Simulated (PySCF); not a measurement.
**Spin-rotation constants: SMILES C#C/C=C/OC[S][GeH3], C₅H₈GeOS**

Geometry:
| atom | x (Å) | y (Å) | z (Å) |
| --- | --- | --- | --- |
| C1 | -3.858 | 0.852 | -0.040 |
| C2 | -2.763 | 0.358 | -0.041 |
| C3 | -1.483 | -0.229 | -0.092 |
| C4 | -0.717 | -0.320 | 0.994 |
| O5 | 0.530 | -0.865 | 1.100 |
| C6 | 1.067 | -1.507 | -0.005 |
| S7 | 1.694 | -0.314 | -1.261 |
| Ge8 | 2.430 | 1.133 | 0.234 |
| H9 | -4.812 | 1.285 | -0.029 |
| H10 | -1.168 | -0.584 | -1.063 |
| H11 | -1.031 | 0.065 | 1.955 |
| H12 | 1.916 | -2.089 | 0.356 |
| H13 | 0.350 | -2.161 | -0.508 |
| H14 | 3.203 | 0.400 | 1.290 |
| H15 | 1.308 | 1.903 | 0.865 |
| H16 | 3.327 | 2.080 | -0.499 |

Method used: GIAO HF/pcSseg-1 magnetisability, rotational g tensor and spin-rotation constants, non-relativistic, gas phase in PySCF 2.14.0. Geometry: GFN2-xTB.

The calculation is non-relativistic, which matters for the atoms heavier than Zn.

Problem. Give the nuclear spin-rotation constants along the inertial axes (H = +C I·J) beside the isotropic shieldings.

Solution. Rotational constants 2.1086, 0.5754, 0.5376 GHz. A star marks the isotopologue with that one atom substituted, in its own axes.
| atom | isotope | Caa (kHz) | Cbb (kHz) | Ccc (kHz) | mean (kHz) | σ (ppm) |
| --- | --- | --- | --- | --- | --- | --- |
| H9 | 1H | -0.017 | -0.047 | -0.059 | -0.041 | 29.2 |
| H10 | 1H | -0.189 | -0.025 | -0.005 | -0.073 | 26.8 |
| H11 | 1H | -0.184 | -0.018 | 0.001 | -0.067 | 25.2 |
| H12 | 1H | -0.042 | -0.033 | -0.038 | -0.037 | 27.1 |
| H13 | 1H | -0.050 | -0.024 | -0.052 | -0.042 | 27.8 |
| H14 | 1H | -0.148 | -0.046 | -0.004 | -0.066 | 28.1 |
| H15 | 1H | -0.071 | -0.019 | -0.051 | -0.047 | 28.3 |
| H16 | 1H | -0.078 | -0.044 | -0.026 | -0.049 | 28.3 |
| C1 | 13C* | 0.336 | 0.146 | 0.159 | 0.214 | 104.4 |
| C2 | 13C* | 0.121 | 0.147 | 0.185 | 0.151 | 116.7 |
| C3 | 13C* | 0.626 | 0.134 | 0.113 | 0.291 | 99.5 |
| C4 | 13C* | 0.838 | 0.198 | 0.169 | 0.402 | 29.0 |
| O5 | 17O* | -0.261 | -0.076 | -0.084 | -0.140 | 228.4 |
| C6 | 13C* | 0.441 | 0.100 | 0.106 | 0.216 | 132.3 |
| S7 | 33S* | 0.396 | 0.075 | 0.084 | 0.185 | 712.1 |
| Ge8 | 73Ge* | -0.496 | -0.131 | -0.132 | -0.253 | 1652.7 |

For the geometry as given, no vibrational averaging.

Problem. How do the rotational constants and the g tensor change when H9, H10, H11, H12, H13, H14, H15, H16 are replaced by deuterium?

Solution. Constants 1.8904, 0.5383, 0.4993 GHz; g -0.0168, -0.0049, -0.0036, against -0.0186, -0.0053, -0.0039 before.

Run time: the PySCF run behind this (16 atoms in its input) took 36 s of wall time on one thread of Arm Neoverse V1, with a peak memory of 1 GiB. The host was shared with other jobs.
